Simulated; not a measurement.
Reactions of CH4FNSe, SMILES `NC(F)[SeH]`.

Isolated molecules relaxed with PBE0-D4/def2-TZVP; ΔE leaves out vibrations. CCSD(T)/CBS is the MP2 limit (def2-TZVPP, def2-QZVPP) plus CCSD(T) − MP2 in def2-TZVPP, frozen cores. This one scheme is used for every species. DFT in def2-TZVPP. B3LYP here is the variant with VWN-RPA as its local correlation; programs differ in this. Elements past krypton have def2 core potentials. For Ge, Se, Sn outer-core shells are correlated without core-valence functions, which leaves a few kJ/mol of doubt a bond. Scalar relativity is left out up to krypton. One conformer a species, not always the lowest.

```
                                                                reaction  ωB97X-V (kJ/mol)  PBE0-D4 (kJ/mol)  B3LYP-D4 (kJ/mol)  CCSD/CBS(def2) (kJ/mol)  CCSD(T)/CBS(def2) (kJ/mol)
    `NC(F)[SeH]` + `[F][SnH]([F])[F]` → `[F][Sn]([F])([F])[SeH]` + `NCF`              -130              -133               -134                     -139                        -138
       `NC(F)[SeH]` + `C=[C](S)[GeH3]` → `C=[C]([GeH3])[SeH]` + `NC(F)S`                -3                 0                  0                       -3                          -3
      `NC(F)[SeH]` + `[CH3][AlH][CH3]` → `[CH3][Al]([CH3])[SeH]` + `NCF`              -190              -194               -190                     -199                        -197
                             `NC(F)[SeH]` + `C=C` → `C=CC(N)[SeH]` + H–F               -27               -36                -28                      -45                         -47
               `NC(F)[SeH]` + `N[SiH2]C=O` → `N[SiH2]C(=O)[SeH]` + `NCF`               -72               -82                -84                      -73                         -77
                                `NC(F)[SeH]` + `OCF` → `NC(F)OCF` + H₂Se               -33               -23                -24                      -26                         -24
                        `NC(F)[SeH]` + `O[SiH3]` → `NC(F)O[SiH3]` + H₂Se               -29               -21                -22                      -22                         -19
`NC(F)[SeH]` + `[OH][AlH][SiH2]P` → `P[SiH2][SeH]` + `N[CH](F)[AlH][OH]`               -83               -75                -82                      -87                         -85
```

Largest T1 diagnostic: 0.015, for `[F][SnH]([F])[F]`.

Wall times of runs on species here (2 to 12 atoms): PBE0-D4/def2-TZVPP single point (22 runs), 0.15 to 5 s each on 2 to 4 threads; B3LYP-D4/def2-TZVPP single point (22 runs), 0.25 to 8 s each on 2 to 4 threads; CCSD(T)/def2-QZVPP single point (3 runs), 0.75 to 7.5 s each on 2 threads, plus one NVIDIA H100 GPU for one of the runs; MP2/def2-QZVPP single point (19 runs), 4.3 to 32 s each on 2 to 4 threads; PBE0-D4/def2-TZVP vibrational analysis (17 runs), 1.2 s to 3.2 min each on 2 to 4 threads; CCSD(T)/def2-TZVPP single point (22 runs), 0.25 s to 7.9 min each on 2 to 4 threads. They ran on various AMD EPYC, Arm Neoverse and Intel Xeon processors (where recorded). Some hosts and some GPUs were shared with other jobs. The program was a development build.
